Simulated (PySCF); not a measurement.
Isomers of C5H5F3, mass 122.034 u with the commonest isotopes. Method: PBE0-D3(BJ)/def2-SVP geometry optimisation, gas phase (PySCF). One conformer each, none proved a minimum here; rigid rotors.

Question: Order these by rotational constant C, smallest first.
A. `C(#CC(F)(F)F)CC`
B. `CC#CCC(F)(F)F`
C. `FC(F)(F)[C@]12C[C@H]1C2`
D. `CC=C=CC(F)(F)F`

Answer: A (849.7 MHz), B (951.9 MHz), D (986.1 MHz), C (1614 MHz).

Question: Order these by out-of-plane moment Σ m c² = (Ia + Ib − Ic)/2, largest first.
A. `CC=C=CC(F)(F)F`
B. `FC(F)(F)[C@]12C[C@H]1C2`
C. `CC#CCC(F)(F)F`
D. `[F:1]/[CH:2]=[C:3](/[CH:4]=[CH:5]/[F:6])[CH2:7][F:8]` with C2–C3–C4–C5 173°, C2–C3–C7–F8 -127°

Answer: B (56.54 u·Å²), A (50.00 u·Å²), C (47.24 u·Å²), D (8.20 u·Å²).

Question: Order these by dipole moment, largest first.
A. `CC#CCC(F)(F)F`
B. `CC=C=CC(F)(F)F`
C. `C1[C@]2(C[C@H]21)C(F)(F)F`
D. `[F:1]/[CH:2]=[C:3](/[CH:4]=[CH:5]/[F:6])[CH2:7][F:8]` with C2–C3–C4–C5 173°, C2–C3–C7–F8 -127°
E. `CCC#CC(F)(F)F`

Answer: E (3.47 D), B (2.95 D), A (2.33 D), C (1.99 D), D (1.55 D).

```
                 SMILES  point group  Ia (u·Å²)  Ib (u·Å²)  Ic (u·Å²)      κ  μa (D)  μb (D)  μc (D)
         CC=C=CC(F)(F)F           C1     110.32     502.17     512.51  -0.99    2.86    0.53    0.52
          CC#CCC(F)(F)F            –     104.28     521.10     530.90  -0.99    2.02    1.16    0.00
          CCC#CC(F)(F)F           C1     110.12     579.01     594.79  -0.99    3.45    0.39    0.00
        F/C=C(/C=C/F)CF           C1     154.16     451.59     589.36  -0.78    0.83    0.91    0.93
FC(F)(F)[C@]12C[C@H]1C2           Cs     143.67     282.56     313.16  -0.82    1.97    0.01    0.28
```

Cost: 5 timed runs behind this (PBE0-D3(BJ)/def2-SVP geometry optimisation; inputs of 13 atoms) took 37 s to 2.7 min of wall time each (median 55 s), on one thread of Arm Neoverse V1 or Arm Neoverse V2 (where recorded). Some hosts were shared with other jobs, which can slow a run.
